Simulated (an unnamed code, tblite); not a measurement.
Cost and result up the ladder for Cu(PH3)(OMe) (CH6CuOP) (10 atoms). The state is a singlet with charge 0. Geometry: PBE0-D4/def2-SVP.

```xyz
10

Cu    0.288   -0.454    0.091
P     0.500   -1.939   -1.445
H    -0.663   -2.425   -2.100
H     1.092   -3.196   -1.149
H     1.258   -1.641   -2.609
O     0.150    0.734    1.412
C    -0.503    1.938    1.433
H    -0.120    2.683    0.695
H    -0.402    2.429    2.426
H    -1.601    1.871    1.246
```

The unnamed code on 4 threads of AMD EPYC 7571 on a shared host; xTB runs through tblite. Times are rough, summed over both states, and most runs start from the orbitals of an earlier one. PBE0-D4/def2-TZVP serves as the yardstick here, not as an exact answer. The other state is a doublet.

The xTB rows come from tblite.

Raw xTB energies of ions are shifted by several eV.

```csv
level,functions,wall time,vertical IE (eV),difference from PBE0-D4/def2-TZVP (eV)
GFN2-xTB,32,-,12.32,4.64
GFN1-xTB,38,-,12.95,5.26
PBE-D4/def2-TZVP (with forces),180,13 s,7.69,0.00
PBE0-D4/def2-TZVP,180,33 s,7.69,0.00
r2SCAN-D4/def2-TZVP,180,36 s,7.64,-0.05
```
